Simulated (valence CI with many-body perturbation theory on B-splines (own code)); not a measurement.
**Hs V: calculated level list**

Method: relativistic CI+MBPT: four valence electrons over a frozen Dirac-Fock core [Rn] 5f14, radial functions for each j: 7 s, 7 p, 8 d, 6 f, 4 g, 1 h, with the one-electron correlation potential Σ1 (screened to all orders), the two-electron term Σ2, the three-electron term Σ3, Breit, model QED; selected single and double excitations, second order for the rest (own B-spline code, finite nucleus).

No measured spectrum was set against this ion. As an estimate, terms of the open shell hold to 2 to 4 % of their energy, and close levels can change places; different configurations can be misplaced against each other by 1,000 to 8,000 cm⁻¹. Among the levels kept, up to 330 cm⁻¹ of a level comes from second order outside the variational space, and about a tenth of that is noise between levels of different J, which matters for small intervals.

Levels 181 to 209 of 209, with energies above the lowest level, (6d3/2^4) J=0. "Leading %" is the weight of the configuration and term that name the level; weights of strongly mixed levels are sums over their largest components and can fall short. In the jj column 3d3/2^4 stands for four electrons in 3d with j = 3/2. Lifetimes count E1, E2, E3, M1 and M2 decay at the calculated energies, and are blank where another channel may lead or the interval is too uncertain; long ones can be off by a factor of two.

| No. | Configuration | Term | J | E (cm⁻¹) | Leading % | g | Lifetime | Leading jj |
| --- | --- | --- | --- | --- | --- | --- | --- | --- |
| 181 | 6d³7p | ³G° | 5 | 184670 | 29 | 1.181 | 164 ps | 6d3/2 6d5/2^2 7p3/2 (79 %) |
| 182 | 6d³7p | ³F° | 4 | 184980 | 38 | 1.183 | 250 ps | 6d3/2 6d5/2^2 7p3/2 (66 %) |
| 183 | 6d³7p | ³G° | 3 | 185220 | 27 | 1.142 | 214 ps | 6d3/2 6d5/2^2 7p3/2 (64 %) |
| 184 | 6d³7p | ³P° | 0 | 185300 | 63 |  | 182 ps | 6d3/2 6d5/2^2 7p3/2 (73 %) |
| 185 | 6d²7s7p | ³P° | 2 | 185860 | 17 | 1.307 | 288 ps | 6d5/2^2 7s 7p1/2 (32 %) |
| 186 | 6d³7p | ³D° | 3 | 186280 | 18 | 1.180 | 219 ps | 6d3/2 6d5/2^2 7p3/2 (51 %) |
| 187 | 6d³7p | ³D° | 1 | 186610 | 19 | 1.117 | 200 ps | 6d3/2 6d5/2^2 7p3/2 (37 %) |
| 188 | 6d³7p | ³F° | 2 | 187210 | 19 | 0.966 | 225 ps | 6d3/2 7s^2 7p1/2 (26 %) |
| 189 | 6d²7s7p | ³F° | 3 | 187760 | 14 | 1.112 | 272 ps | 6d5/2^2 7s 7p1/2 (50 %) |
| 190 | 6d²7s7p | ³G° | 4 | 187880 | 30 | 1.061 | 393 ps | 6d5/2^2 7s 7p1/2 (73 %) |
| 191 | 6d³7p | ³D° | 1 | 188040 | 44 | 0.921 | 133 ps | 6d3/2 6d5/2^2 7p3/2 (75 %) |
| 192 | 6d³7p | ³D° | 2 | 188650 | 30 | 1.118 | 252 ps | 6d3/2 6d5/2^2 7p3/2 (56 %) |
| 193 | 6d³7p | ³H° | 6 | 189500 | 61 | 1.120 | 178 ps | 6d3/2 6d5/2^2 7p3/2 (92 %) |
| 194 | 6d7s²7p | ³D° | 1 | 189710 | 13 | 1.037 | 223 ps | 6d3/2 7s^2 7p1/2 (21 %) |
| 195 | 6d³7p | ³D° | 3 | 189880 | 7 | 1.169 | 194 ps | 6d3/2 6d5/2^2 7p3/2 (30 %) |
| 196 | 6d³7p | ³I° | 7 | 191050 | 98 | 1.143 | 296 ps | 6d3/2 6d5/2^2 7p3/2 (98 %) |
| 197 | 6d³7p | ³F° | 4 | 191500 | 20 | 1.222 | 356 ps | 6d3/2 6d5/2^2 7p3/2 (47 %) |
| 198 | 6d²7s7p | ³G° | 3 | 191560 | 20 | 1.059 | 127 ps | 6d3/2 6d5/2^2 7p3/2 (43 %) |
| 199 | 6d³7p | ³P° | 2 | 191930 | 20 | 1.211 | 193 ps | 6d3/2 6d5/2^2 7p3/2 (48 %) |
| 200 | 6d³7p | ¹H° | 5 | 192320 | 33 | 1.110 | 167 ps | 6d3/2 6d5/2^2 7p3/2 (74 %) |
| 201 | 6d³7p | ³G° | 4 | 192470 | 23 | 1.142 | 185 ps | 6d3/2 6d5/2^2 7p3/2 (65 %) |
| 202 | 6d³7p | ³D° | 3 | 193130 | 28 | 1.105 | 122 ps | 6d3/2 6d5/2^2 7p3/2 (43 %) |
| 203 | 6d³7p | ³F° | 2 | 193370 | 20 | 1.150 | 209 ps | 6d3/2 6d5/2^2 7p3/2 (54 %) |
| 204 | 6d²7s7p | ⁵F° | 5 | 193540 | 25 | 1.236 | 233 ps | 6d3/2 6d5/2 7s 7p3/2 (56 %) |
| 205 | 6d³7p | ³D° | 1 | 193810 | 19 | 1.066 | 225 ps | 6d3/2 6d5/2 7s 7p3/2 (37 %) |
| 206 | 6d²7s7p | ⁵P° | 2 | 194290 | 29 | 1.587 | 254 ps | 6d3/2^2 7s 7p3/2 (43 %) |
| 207 | 6d³7p | ³F° | 4 | 195240 | 40 | 1.201 | 150 ps | 6d3/2 6d5/2^2 7p3/2 (68 %) |
| 208 | 6d²7s7p | ³G° | 3 | 195350 | 17 | 1.053 | 154 ps | 6d3/2 6d5/2 7s 7p3/2 (41 %) |
| 209 | 6d³7p | ³G° | 5 | 195530 | 56 | 1.202 | 230 ps | 6d3/2 6d5/2^2 7p3/2 (55 %) |

Where two levels of one J and parity lie close, their mixing, g and order are uncertain.

Time and hardware: the calculation behind this took 12 min on one thread of Arm Neoverse N1. The host was shared with other jobs.
